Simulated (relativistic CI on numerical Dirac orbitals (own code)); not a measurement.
Electric-dipole transitions in Hs VI

Computed by Dirac-Coulomb-Breit CI, orbitals from a KLI potential per configuration, a model potential for QED, valence Slater integrals scaled by 0.85, P86 correlation energy added to each configuration (own radial code, finite nucleus).

Configuration list (outside the closed core [Xe] 4f14 5d10 5f14): 6s2 6p6 6d3, 6s2 6p6 6d2 7s, 6s2 6p6 6d2 7p, 6s2 6p6 6d2 6f, 6s2 6p6 6d 7s 7p, 6s2 6p6 6d2 6g, 6s2 6p6 6d2 8s, 6s2 6p6 6d2 7d, 6s2 6p5 6d4, 6s2 6p6 6d2 8p, 6s2 6p6 6d 6f 7s, 6s2 6p6 6d2 7f, 6s2 6p6 6d2 9s, 6s2 6p6 6d2 8d, 6s2 6p6 6d2 5g, 6s2 6p6 6d2 9p, 6s2 6p5 6d3 6f, 6s2 6p6 6d 5g 6f, 6s2 6p5 6d3 7s, 6s2 6p6 6d 6f 6g, 6s2 6p5 6d3 6g, 6s 6p6 6d4, 6s2 6p6 6d 5g 7p, 6s2 6p5 6d3 7p, 6s2 6p6 6d 7s2, 6s2 6p6 7s2 7p, 6s2 6p6 6f 7s2, 6s2 6p6 6g 7s2, 6s2 6p6 7s2 8s, 6s2 6p6 7s2 7d, 6s2 6p6 6d 6f2, 6s2 6p6 6f2 7s, 6s2 6p6 6f2 7p, 6s2 6p6 6f3, 6s2 6p6 6f2 6g, 6s2 6p6 6f2 8s, 6s2 6p6 6f2 7d, 6s2 6p6 6d 7p2, 6s2 6p6 7s 7p2, 6s2 6p6 7p3, 6s2 6p6 6f 7p2, 6s2 6p6 6g 7p2, 6s2 6p6 7p2 8s, 6s2 6p6 7p2 7d, 6s2 6p6 6d 5g2, 6s2 6p6 5g2 7s, 6s2 6p6 5g2 7p, 6s2 6p6 5g2 6f, 6s2 6p6 5g2 6g, 6s2 6p6 5g2 8s, 6s2 6p6 5g2 7d, 6s2 6p6 6d 6g2, 6s2 6p6 6g2 7s, 6s2 6p6 6g2 7p, 6s2 6p6 6f 6g2, 6s2 6p6 6g3, 6s2 6p6 6g2 8s, 6s2 6p6 6g2 7d, 6s2 6p6 6d 5g 7s, 6s2 6p6 5g 7s2, 6s2 6p6 5g 7s 7p, 6s2 6p6 5g 6f 7s, 6s2 6p6 5g 6g 7s, 6s2 6p6 5g 7s 8s, 6s2 6p6 5g 7s 7d, 6s2 6p6 6d 6f 7p, 6s2 6p6 6f 7s 7p, 6s2 6p6 6f 6g 7p, 6s2 6p6 6f 7p 8s, 6s2 6p6 6f 7p 7d, 6s2 6p6 6d 6g 7s, 6s2 6p6 6g 7s 7p, 6s2 6p6 6f 6g 7s, 6s2 6p6 6g 7s 8s, 6s2 6p6 6g 7s 7d. Double excitations out of closed p, d and f shells are left out; levels of such configurations are missing from the list, as are those of other unlisted configurations, and high levels can miss mixing partners. These lack a partner that the ground configuration has and come out too high: 6s2 6p6 6d2 8p, 6s2 6p6 6d2 7f, 6s2 6p6 6d2 9s, 6s2 6p6 6d2 8d, 6s2 6p6 6d2 5g.

| λ vac (Å) | Lower | Upper | A (s⁻¹) | gf | Branching (%) |
| --- | --- | --- | --- | --- | --- |
| 363.67 | 6s2 6p6 6d3 4F_5/2 [2] | 6s2 6p6 6d2 6f 4G°_7/2 [154] | 1.25e+10 | 1.99e+00 | 86.6 |
| 363.83 | 6s2 6p6 6d3 2G_9/2 [6] | 6s2 6p6 6d2 6f 2H°_11/2 [189] | 2.57e+10 | 6.12e+00 | 74.9 |
| 364.76 | 6s2 6p6 6d3 4F_7/2 [4] | 6s2 6p6 6d2 6f 2H°_9/2 [181] | 1.21e+10 | 2.41e+00 | 65.0 |
| 366.64 | 6s2 6p6 6d3 4F_5/2 [2] | 6s2 6p6 6d2 6f 4F°_5/2 [146] | 1.32e+10 | 1.60e+00 | 59.9 |
| 366.71 | 6s2 6p6 6d3 2H_11/2 [13] | 6s2 6p6 6d2 6f 2I°_13/2 [260] | 4.54e+10 | 1.28e+01 | 100.0 |
| 367.69 | 6s2 6p6 6d3 4P_3/2 [3] | 6s2 6p6 6d2 6f 2D°_5/2 [162] | 1.19e+10 | 1.44e+00 | 87.1 |
| 368.88 | 6s2 6p6 6d2 7s 4F_9/2 [26] | 6s2 6p6 6d 6f 7s 4G°_11/2 [346] | 1.96e+10 | 4.79e+00 | 82.8 |
| 368.99 | 6s2 6p6 6d3 4F_9/2 [9] | 6s2 6p6 6d2 6f 4G°_11/2 [228] | 2.83e+10 | 6.92e+00 | 77.8 |
| 369.02 | 6s2 6p6 6d3 4F_3/2 [1] | 6s2 6p6 6d2 6f 4F°_3/2 [120] | 1.49e+10 | 1.22e+00 | 60.1 |
| 369.66 | 6s2 6p6 6d3 4F_3/2 [1] | 6s2 6p6 6d2 6f 4G°_5/2 [117] | 2.35e+10 | 2.88e+00 | 86.8 |
| 369.84 | 6s2 6p6 6d3 2G_9/2 [6] | 6s2 6p6 6d2 6f 2H°_11/2 [169] | 1.12e+10 | 2.75e+00 | 42.0 |
| 370.52 | 6s2 6p6 6d3 2G_7/2 [8] | 6s2 6p6 6d2 6f 2H°_9/2 [221] | 1.72e+10 | 3.54e+00 | 75.2 |
| 370.70 | 6s2 6p6 6d3 4F_7/2 [4] | 6s2 6p6 6d2 6f 2G°_7/2 [158] | 1.41e+10 | 2.32e+00 | 75.3 |
| 372.12 | 6s2 6p6 6d3 2G_9/2 [6] | 6s2 6p6 6d2 6f 4G°_9/2 [164] | 9.75e+09 | 2.02e+00 | 73.5 |
| 372.83 | 6s2 6p6 6d2 7s 2G_9/2 [31] | 6s2 6p6 6d 6f 7s 2H°_11/2 [396] | 3.20e+10 | 8.01e+00 | 85.7 |
| 373.04 | 6s2 6p6 6d3 2F_7/2 [16] | 6s2 6p6 6d2 6f 2G°_9/2 [261] | 3.18e+10 | 6.63e+00 | 86.6 |
| 376.22 | 6s2 6p6 6d3 4F_7/2 [4] | 6s2 6p6 6d2 6f 4F°_9/2 [145] | 1.11e+10 | 2.36e+00 | 51.0 |
| 377.79 | 6s2 6p6 6d3 2G_9/2 [19] | 6s2 6p6 6d2 6f 2H°_11/2 [279] | 5.28e+10 | 1.36e+01 | 89.7 |
| 378.65 | 6s2 6p6 6d3 2D_5/2 [14] | 6s2 6p6 6d2 6f 2F°_7/2 [235] | 1.95e+10 | 3.35e+00 | 66.4 |
| 379.29 | 6s2 6p6 6d3 2G_7/2 [8] | 6s2 6p6 6d2 6f 2H°_9/2 [199] | 1.19e+10 | 2.58e+00 | 38.8 |
| 380.19 | 6s2 6p6 6d3 4P_5/2 [7] | 6s2 6p6 6d2 6f 4D°_7/2 [193] | 1.67e+10 | 2.90e+00 | 57.7 |
| 397.35 | 6s2 6p6 6d3 4F_5/2 [2] | 6s2 6p6 6d2 6f 2G°_7/2 [108] | 9.65e+09 | 1.83e+00 | 67.5 |
| 406.16 | 6s2 6p6 6d3 4F_7/2 [4] | 6s2 6p6 6d2 6f 4H°_9/2 [112] | 6.61e+09 | 1.64e+00 | 73.5 |
| 410.26 | 6s2 6p6 6d3 2G_9/2 [6] | 6s2 6p6 6d2 6f 4I°_11/2 [111] | 6.07e+09 | 1.84e+00 | 97.3 |
| 617.68 | 6s2 6p6 6d3 4F_9/2 [9] | 6s2 6p6 6d2 7p 4D°_7/2 [68] | 5.83e+09 | 2.67e+00 | 52.7 |
| 628.25 | 6s2 6p6 6d3 2H_11/2 [13] | 6s2 6p6 6d2 7p 2G°_9/2 [74] | 7.49e+09 | 4.43e+00 | 56.4 |
| 639.83 | 6s2 6p6 6d3 2G_9/2 [6] | 6s2 6p6 6d2 7p 2G°_7/2 [57] | 4.99e+09 | 2.45e+00 | 47.1 |
| 772.61 | 6s2 6p6 6d3 4F_3/2 [1] | 6s2 6p6 6d2 7p 2D°_3/2 [38] | 3.21e+09 | 1.15e+00 | 74.3 |
| 780.39 | 6s2 6p6 6d2 7s 4F_9/2 [26] | 6s2 6p6 6d2 7p 4G°_11/2 [71] | 4.69e+09 | 5.14e+00 | 75.1 |
| 1027.8 | 6s2 6p6 6d2 7p 4G°_11/2 [71] | 6s2 6p6 6d2 7d 4H_13/2 [203] | 4.96e+09 | 1.10e+01 | 99.7 |

Terms are leading LS components. Brackets give the number of a level in order of energy, since labels repeat. The list gives strong lines, with weight on those to low levels, without lines whose two gauges differ by over a factor of 2.5, among the lowest 400 of 8048 levels, so that lines to higher ones, which can be the strongest, are missing. Levels whose partners in the same complex of configurations lie outside the list can be far off, and so can their lines. Rates are taken at the computed energies, electric ones in the length gauge.

At this charge configurations can still be misplaced by up to about 7 % of their energy. Levels and lines within the n = 5 or 6 shells can be off by up to 10 % or somewhat more, and those that change n by about 2 %, since core polarisation is missing.

LS names give the leading component of a level, which can be under half, so a name can repeat, a term be missing and a line seem to break the LS rules.

The run behind this needed 28 s of wall time on one thread of Arm Neoverse N1. The host was shared, so the time is rough.
